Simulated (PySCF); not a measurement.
Positional isomers: azulene cyano. Gas-phase values, no solvent. Strings in code marks are SMILES.

Method: PBE-D3(BJ)/def2-TZVP // B3LYP-D3(BJ)/def2-SVP run with PySCF. Excitations are Tamm–Dancoff values on a coarser integration grid. The basis has no diffuse functions, so Rydberg states are missing or too high.

| species | dipole moment (D) | LUMO (eV) | T1 excitation (TDA) (eV) |
|---|---|---|---|
| `N#Cc1cc2cccccc-2c1` | 6.30 | -3.58 | 1.83 |
| `N#Cc1ccc2cccc-2cc1` | 4.24 | -3.66 | 1.68 |
| `N#Cc1ccc2cccccc1-2` | 5.83 | -3.46 | 1.92 |
| `N#Cc1cccc2-c(c1)ccc2` | 4.75 | -3.46 | 1.91 |
| `N#Cc1ccccc2cccc1-2` | 4.48 | -3.61 | 1.70 |
